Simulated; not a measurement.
Worked example: the barrier

An elementary step of C2H6F2Si, closed shell (C₂H₆F₂Si (CC[SiH](F)F) → SiH₂F₂ ([F][SiH2][F]) + C₂H₄ (C=C); bonds formed: Si1–H4; bonds broken: Si1–C2, C3–H4). “Start” is the structure reached by relaxing down from the saddle towards the reactants; PBE0-D4/def2-TZVP structures. The saddle:

Si1  (-0.871, 0.646, -0.274)
C2  (1.099, 0.032, -0.284)
C3  (0.496, -0.906, 0.575)
H4  (-1.037, -0.379, 0.911)
F5  (-2.000, 1.639, -0.862)
F6  (-1.150, -0.459, -1.445)
H7  (-0.416, 1.653, 0.722)
H8  (1.775, 0.763, 0.136)
H9  (1.278, -0.267, -1.311)
H10  (0.674, -0.865, 1.644)
H11  (0.151, -1.857, 0.188)
(Å)

Computed with an electronic-structure code (basis: def2-TZVPP and def2-QZVPP); correlated methods freeze the cores.

Energies in eV:

| quantity | saddle | start |
| --- | --- | --- |
| Hartree–Fock, triple zeta (X = 3) | -15433.50166 | -15437.77398 |
| Hartree–Fock, quadruple zeta (X = 4) | -15434.11175 | -15438.40043 |
| MP2 correlation, X = 3 | -26.99839 | -26.41969 |
| MP2 correlation, X = 4 | -29.21281 | -28.61990 |
| CCSD(T) correlation, X = 3 | -28.87777 | -28.24156 |

Task: Work out the barrier at the basis limit: extrapolate Hartree–Fock as E(X) = E∞ + A exp(−7.88 √X) and the MP2 correlation as E(X) = E∞ + B X^−2.97 (the exponents that Neese and Valeev fitted for def2-TZVPP and QZVPP), then add CCSD(T) − MP2 in triple zeta.

Result: Each step is linear, so take the differences first (saddle − start): Hartree–Fock 4.27232 (X = 3) and 4.28868 (X = 4); MP2 correlation -0.57870 and -0.59291; CCSD(T) correlation -0.63621.
Two points give E∞ = E(4) + w [E(4) − E(3)], with w = 1/(exp(7.88 (2 − √3)) − 1) = 0.1377 for Hartree–Fock and w = 1/((4/3)^2.97 − 1) = 0.7407 for the correlation.
Hartree–Fock: 4.28868 + 0.1377 × 0.01636 = 4.2909 eV.
MP2 correlation: -0.59291 + 0.7407 × (-0.01421) = -0.6034 eV.
CCSD(T) − MP2: -0.63621 − (-0.57870) = -0.0575 eV.
Sum: 4.2909 + (-0.6034) + (-0.0575) = 3.6300 eV, or 83.71 kcal/mol. Plain CCSD(T) in triple zeta gives 3.6361 eV, so the larger basis shifts the result by -0.0061 eV.

No T1 diagnostic of these runs exceeds 0.016.

Labels in which every atom is bracketed show which atoms are joined, not bond orders.

For scale, one of the runs: CCSD(T)/def2-TZVPP, 250 basis functions, launched by `dft run in.yaml --threads 8 --pin off --events-out ev --progress --plain --max-ram 19148MiB`. Hardware: 8 CPU threads of an Arm Neoverse V1, shared host. Wall time 100 s; peak host memory 5.6 GiB.
